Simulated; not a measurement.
Species: Fe IX. Configuration: [Ar].

Calculated with a radial shooting solver on a logarithmic mesh with Libxc functionals: non-relativistic Kohn-Sham, LDA (Slater exchange, Perdew-Zunger correlation), spin-unpolarised, spherical densities, point nucleus.

Energy parts (eV):
part                      energy
total                 -33752.579
kinetic                33719.589
electron-nucleus      -77065.491
Hartree                10879.860
exchange-correlation   -1286.537

Orbitals (lengths in bohr, moments of r in powers of bohr; r(90%) holds 90 % of the orbital's charge):
| orbital | occ. | eigenvalue (eV) | r(90%) |
|---|---|---|---|
| 1s | 2 | -7098.856 | 0.106 |
| 2s | 2 | -990.4616 | 0.418 |
| 2p | 6 | -881.0803 | 0.387 |
| 3s | 2 | -253.1648 | 1.11 |
| 3p | 6 | -219.8538 | 1.14 |
| 3d | 0 | -165.9626 | 1.18 |
| 4s | 0 | -103.8220 | 2.33 |

The highest occupied level is 3p at -219.85 eV. The electron density at the nucleus is 1.188e+04 e/bohr^3. Virial ratio -V/T = 2.00098. Summed over all electrons, <r^2> = 5.922 bohr^2, which gives a Langevin (diamagnetic) susceptibility term of -4.69 x 10^-6 cm^3/mol. For comparison, the ionisation energy in NIST's Atomic Spectra Database is 233.6 eV (semi-empirical). In exact Kohn-Sham theory the highest level is minus the ionisation energy, but local and semilocal functionals leave it too shallow, through self-interaction and a potential that decays too fast; potentials with the right tail come closer.

Cost: the run behind this took 0.06 s on one thread (processor not recorded).
